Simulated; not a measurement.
input.yaml

```yaml
crystal:
  periodic: [false, false, false]
  atoms:
    - { symbol: B, position_ang: [0.0, 0.0, 0.0] }
    - { symbol: H, position_ang: [0.0, 0.0, 1.54] }
    - { symbol: "N", position_ang: [1.3423, 0.0, -0.775] }
    - { symbol: H, position_ang: [1.8089, -0.9179, -1.0268] }
    - { symbol: H, position_ang: [1.7937, 0.9179, -1.0532] }
    - { symbol: O, position_ang: [-1.2211, 0.0, -0.705] }
    - { symbol: H, position_ang: [-1.7308, -0.8467, -0.4965] }
    - { symbol: O, position_ang: [0.0766, 1.621, 0.5392] }
    - { symbol: Si, position_ang: [0.6742, 2.1133, 2.0302] }
    - { symbol: H, position_ang: [1.069, 0.9424, 2.8077] }
    - { symbol: H, position_ang: [1.8341, 2.9769, 1.8293] }
    - { symbol: H, position_ang: [-0.3605, 2.849, 2.751] }
    - { symbol: H, position_ang: [0.0407, 0.8604, 1.537] }
basis:
  gaussian: { orbitals: "6-31G*" }
hamiltonian:
  xc: hf
relax:
  f_tol: 0.15
  max_steps: 25
  restrain:
    - { distance: [0, 7], at: 1.41, k: 30.0 }
    - { distance: [12, 1], at: 0.66, k: 30.0 }
    - { distance: [0, 1], at: 2.39, k: 30.0 }
    - { distance: [12, 7], at: 2.21, k: 30.0 }
```

Launched with:

```bash
$ dft run input.yaml --threads 1 --pin off --max-ram 2048MiB --backend cpu --events-out ev --progress --plain --runs-dir out
```

Hardware: 1 thread of AMD EPYC 7R43 64-Core Processor (Zen 3), on a shared host.

Problem. Roughly how long does this run take, and how much memory?

Solution. 45 s, with a peak of 0.2 GiB, for 14 ionic steps.
